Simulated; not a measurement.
Input (B3LYP-D3(BJ)/def2-TZVP):

Input:
```yaml
crystal:
  periodic: [false, false, false]
  atoms:
    - {symbol: Si, position_ang: [-0.01446193, 0.01484697, 0.49327794]}
    - {symbol: Cl, position_ang: [1.12917770, 1.40319283, -0.24135096]}
    - {symbol: Cl, position_ang: [-1.13628679, -1.37922550, -0.26464831]}
basis:
  gaussian:
    orbitals: def2-TZVP
hamiltonian:
  xc: b3lyp
  dispersion: d3bj
total_charge: 1
magnetization: {spin_polarized: true, initial_magnetization: 1}
relax: {f_tol: 0.002, max_steps: 150}
```

End of the output:

```
mean field -32917.46625081 eV, -1209.6945724574 hartree, gradient 4.4e-5 eV, S^2 0.753676; 0 other end points of the search recorded, 0 dependent functions left out
the calculation of the forces begins
reference -32917.46646200 eV, -1209.6945802184 hartree; 24, 23 occupied and 87, 88 virtual orbitals, 787 factors
relax step   4: F+E_penalty+E_count = -32917.64311619 eV  Δ(F+E_penalty+E_count) = -6.130e-5 eV  max|allowed force component| = 3.685e-4 eV/Å  Δτ_max = 0.0033 Å  (31 SCF iters, accepted)
integrals: 0.04 GiB planned
787 factors; their error is unknown
mean field: 0.49 GiB planned
mean field -32917.46625081 eV, -1209.6945724574 hartree, gradient 4.4e-5 eV, S^2 0.753676; 1 other end points of the search recorded, 0 dependent functions left out
the calculation of the forces begins
reference -32917.46646200 eV, -1209.6945802184 hartree; 24, 23 occupied and 87, 88 virtual orbitals, 787 factors
Total energy: -32917.64332737 eV, -1209.7010799009 hartree
Atom 0 at    -0.016596     0.015274     0.633217 Å, force    -0.000006    -0.000001     0.000288 eV/Å
Atom 1 at     1.089706     1.353189    -0.311769 Å, force     0.000303     0.000368    -0.000142 eV/Å
Atom 2 at    -1.094680    -1.329649    -0.334169 Å, force    -0.000296    -0.000367    -0.000146 eV/Å
Dipole moment:    -0.005506     0.001368     0.373177 e Å
```
